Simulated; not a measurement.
Reactions of `C[N](C)[Y]([OH])[OH]`.

Program: an electronic-structure code. Geometries: PBE0-D4/def2-TZVP. ΔE: electronic, gas phase. CCSD(T)/CBS is the MP2 limit (def2-TZVPP, def2-QZVPP) plus CCSD(T) − MP2 in def2-TZVPP, frozen cores. DFT in def2-TZVPP. Elements past krypton have def2 core potentials. For In, Mo, Sb, Y outer-core shells are correlated without core-valence functions, which leaves a few kJ/mol of doubt a bond. Scalar relativity is left out up to krypton. Each species was taken in one conformer, which may not be the lowest.

```tsv
reaction	B2PLYP (eV)
`C[N](C)[Y]([OH])[OH]` + `[NH2][SbH2]` → `[NH2][Y]([OH])[OH]` + `C[N](C)[SbH2]`	0.06
`C[N](C)[Y]([OH])[OH]` + `C[O][Zn][O][SiH3]` → `C[N](C)[Y]([OH])[O][SiH3]` + `C[O][Zn][OH]`	-0.07
`C[N](C)[Y]([OH])[OH]` + `CBO` → `[OH][Y]([OH])[OH]` + `CBN(C)C`	-0.85
`C[N](C)[Y]([OH])[OH]` + `[CH3][In]([SH])[Cl]` → `[CH3][Y]([OH])[OH]` + `C[N](C)[In]([SH])[Cl]`	1.11
`C[N](C)[Y]([OH])[OH]` + `C[N]=[Mo](=[O])([OH])[F]` → `[OH][Y]([OH])[F]` + `C[N]=[Mo](=[O])([OH])[N](C)C`	-0.89
`C[N](C)[Y]([OH])[OH]` + `[NH2][AlH][Cl]` → `[OH][Y]([OH])[Cl]` + `C[N](C)[AlH][NH2]`	-0.62
```

Q: Give the CCSD(T)/CBS values in the same order. (Best estimate.)

A: The calculation gave: 0.00, -0.08, -0.89, 1.02, -0.99, -0.62 eV.

Largest T1 diagnostic: 0.022, for `C[N]=[Mo](=[O])([OH])[F]`.

Wall times of runs on species here: PBE0-D4/def2-TZVP vibrational analysis (16 runs), 23 s to 2.8 min each. They ran on 2 to 8 threads of various AMD EPYC, Arm Neoverse and Intel Xeon processors (where recorded), plus one NVIDIA H100 GPU for 3 of the runs. Some shared hosts and GPUs; development build.
